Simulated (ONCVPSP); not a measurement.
# How hard is this Cf ONCV potential?

- Element: californium
- Generator: ONCVPSP 4.0.1
- Type: optimised norm-conserving Vanderbilt (ONCV)
- Functional: PBEsol
- Relativity: fully relativistic
- Frozen core: [Xe] 4f14 5d10
- Valence charge: 20
- Reference configuration: 5f10 6s2 6p6 7s2
- Partial waves: 6s+7s: rc 2.20 bohr, ncon 4, nbas 8, qcut 6.4 1/bohr, 2 projectors; 6p: rc 1.65 bohr, ncon 4, nbas 7, qcut 5.4 1/bohr, 3 projectors, debl 1.6 Ha; d scattering state at 0.23 Ha: rc 1.90 bohr, ncon 4, nbas 9, qcut 5.9 1/bohr, 2 projectors, debl 0.5 Ha; 5f: rc 1.15 bohr, ncon 5, nbas 8, qcut 9.2 1/bohr, 1 projector
- Local potential: polynomial inside 0.95 bohr (lpopt 1, dvloc0 0 Ha)
- Core correction: Teter function, fcfact 4.75, rcfact 1.7

Open shells are filled in proportion to 2j + 1.

In the d channel the program set the typed energies aside and used 0.050, 0.550 Ha (j = l + 1/2; the other j can differ).

Question: For each optimised wave give the share of its norm inside rc, the residual kinetic energy above qcut (Ha) and the cutoffs (Ha) for errors of 10, 1, 0.1 and 0.01 mHa per electron.

Answer:

```csv
wave,norm inside rc,residual KE,10 mHa,1 mHa,0.1 mHa,0.01 mHa
6s,0.968,1.5e-07,9.7,12.9,15.4,17.4
7s,0.071,2.4e-07,7.2,11.7,14.9,17.3
6p j=3/2,0.482,2.0e-03,11.4,19.4,47.7,56.5
p projector 2 j=3/2,0.144,1.7e-03,11.0,16.3,58.4,76.2
p projector 3 j=3/2,0.082,3.5e-03,12.1,26.4,51.0,78.7
6p j=1/2,0.691,4.2e-03,12.1,40.1,53.7,73.0
p projector 2 j=1/2,0.130,3.4e-03,11.3,18.3,46.5,57.8
p projector 3 j=1/2,0.083,6.2e-03,13.2,21.8,48.0,82.1
d projector 1 j=5/2,0.222,1.8e-06,4.1,5.9,12.5,15.6
d projector 2 j=5/2,0.140,7.8e-05,4.2,5.8,12.5,92.7
d projector 1 j=3/2,0.260,6.8e-06,4.6,7.0,13.6,17.0
d projector 2 j=3/2,0.146,3.1e-05,4.6,6.6,12.8,67.9
5f j=7/2,0.547,8.6e-02,123.2,179.3,202.1,220.2
5f j=5/2,0.578,1.0e-01,136.5,181.8,203.6,222.4
```

The occupied waves need 182 Ha and 204 Ha for 1 and 0.1 mHa. Note: ghosts flagged at negative energy: s at -243.1 eV; GHOST(+) flagged for d5/2 at 50.3 eV, p3/2 at 59.9 eV, d3/2 at 67.7 eV, p1/2 at 193.1 eV. A true bound ghost makes a file unfit for plane-wave use. 1 of 4 tests not solved or not reliable.

Run time: the ONCVPSP run behind this took 11 s (wall time) on one thread (processor not recorded).
